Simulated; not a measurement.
Species: Fr54+. Configuration: [Ar] 3d10 4s2 4p3 (the NIST ground configuration). Method: Dirac Kohn-Sham, LB94 model potential, spin-unpolarised, spherical densities, finite nucleus; open shells fill j = l - 1/2 first; Fermi nuclear charge, rms radius 5.6951 fm; computed with a radial shooting solver on a logarithmic mesh with Libxc functionals.

Unscreened Slater integrals over Kohn-Sham orbitals (hartree). Large and small components are both included. Empty in this configuration: 4d3/2.

integral,value
"F0(4p3/2,4p3/2)",2.7075
"F2(4p3/2,4p3/2)",1.3945
"F0(4p3/2,4p1/2)",2.8028
"G2(4p3/2,4p1/2)",1.3815
"F0(4p3/2,4s1/2)",2.7791
"G1(4p3/2,4s1/2)",1.8352
"F0(4p3/2,3d5/2)",3.4294
"F2(4p3/2,3d5/2)",1.0069
"G1(4p3/2,3d5/2)",0.32132
"G3(4p3/2,3d5/2)",0.32800
"F0(4p3/2,4d3/2)",2.7643
"F2(4p3/2,4d3/2)",1.3906
"G1(4p3/2,4d3/2)",1.6615
"G3(4p3/2,4d3/2)",1.0786
"F0(4p1/2,4p1/2)",2.9156
"F0(4p1/2,4s1/2)",2.8864
"G1(4p1/2,4s1/2)",1.9037
"F0(4p1/2,3d5/2)",3.6405
"G3(4p1/2,3d5/2)",0.36776
"F0(4p1/2,4d3/2)",2.8714
"G1(4p1/2,4d3/2)",1.8249
"F0(4s1/2,4s1/2)",2.8610
"F0(4s1/2,3d5/2)",3.5705
"G2(4s1/2,3d5/2)",0.34901
"F0(4s1/2,4d3/2)",2.8446
"G2(4s1/2,4d3/2)",1.3864
"F0(3d5/2,3d5/2)",6.1818
"F2(3d5/2,3d5/2)",3.1774
"F4(3d5/2,3d5/2)",2.0508
"F0(3d5/2,4d3/2)",3.6000
"F2(3d5/2,4d3/2)",1.1249
"G2(3d5/2,4d3/2)",0.44081
"G4(3d5/2,4d3/2)",0.35299
"F0(4d3/2,4d3/2)",2.8389
"F2(4d3/2,4d3/2)",1.4291

The run behind this took 0.16 s on one thread (processor not recorded).
